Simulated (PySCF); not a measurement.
**Substituent chemical shifts**

Parent skeleton `[CH2:1]=[C:2]([CH3:3])[O:4][SiH2-:5]`; one hydrogen on atom 5 is replaced by X. Hydrogens on one atom are averaged.

PySCF 2.14.0 with density-fitted response routines calculation with GFN2-xTB geometry and GIAO PBE0/pcSseg-1 shieldings; single conformer, relativity neglected, one averaged value for each set of equivalent atoms, isolated molecule.

Shifts are taken against calculated references (same method and geometry level): ¹³C (σref 186.93), ²⁹Si (σref 349.16), ¹H (σref 31.72) vs TMS; ¹⁷O (σref 336.08) vs H2O.

Parent (X = H): C1 76.7, C2 174.0, C3 22.6, O4 143.2, Si5 -12.9, H(C1) 3.23, H(C3) 2.01, H(Si5) 6.11 ppm. Effects are Δδ = δ(X) − δ(H), positive for deshielding.

Q: Give Δδ (ppm) for X = NHCOCH3, OSiH3, CH2CN, OH, 2-thienyl, CH2CF3, CF3, CHF2, OCH3.

A: 
```tsv
X	SMILES	C1	C2	C3	O4	Si5	H(C1)	H(C3)	H(Si5)
NHCOCH3	C=C(C)O[SiH-]NC(C)=O	+0.9	-11.3	+5.4	+23.9	+50.6	+0.29	-0.54	+0.52
OSiH3	C=C(C)O[SiH-]O[SiH3]	+0.9	-13.7	+4.9	+43.9	+71.0	+0.20	-0.47	+0.99
CH2CN	C=C(C)O[SiH-]CC#N	-0.2	-5.2	-0.4	+15.4	+67.5	+0.04	+0.25	+0.42
OH	C=C(C)O[SiH-]O	-4.7	-5.1	+0.0	+59.3	+66.4	-0.24	+0.47	+1.19
2-thienyl	C=C(C)O[SiH-]c1cccs1	+2.0	-10.7	+5.0	+3.8	+38.0	+0.35	-0.43	+1.11
CH2CF3	C=C(C)O[SiH-]CC(F)(F)F	+0.5	-9.5	+5.0	+13.6	+44.6	+0.29	-0.54	-0.10
CF3	C=C(C)O[SiH-]C(F)(F)F	+0.6	-8.7	+4.6	+3.5	+20.1	+0.23	-0.48	-0.44
CHF2	C=C(C)O[SiH-]C(F)F	-1.1	-4.2	-0.1	+8.9	+31.1	-0.05	+0.20	-0.34
OCH3	C=C(C)O[SiH-]OC	-2.7	-5.9	-0.5	+37.4	+82.2	-0.12	+0.47	+0.98
```

Q: Which position responds most, and to which substituents?

A: Si5: from +20.1 ppm with CF3 to +82.2 ppm with OCH3.

Unscaled 17O shifts of doubly bonded oxygen tend to come out too high, by tens of ppm or more. Experimental scales use liquid or dissolved standards, which lie at an offset from isolated H2O (liquid H2O: subtract about 36 ppm).

Timing: 10 timed runs behind this (PBE0/pcSseg-1 NMR shielding; inputs of 12 to 19 atoms) took 13 to 83 s of wall time each (median 41 s), on one thread of various AMD EPYC and Arm Neoverse processors. The hosts were shared with other jobs.
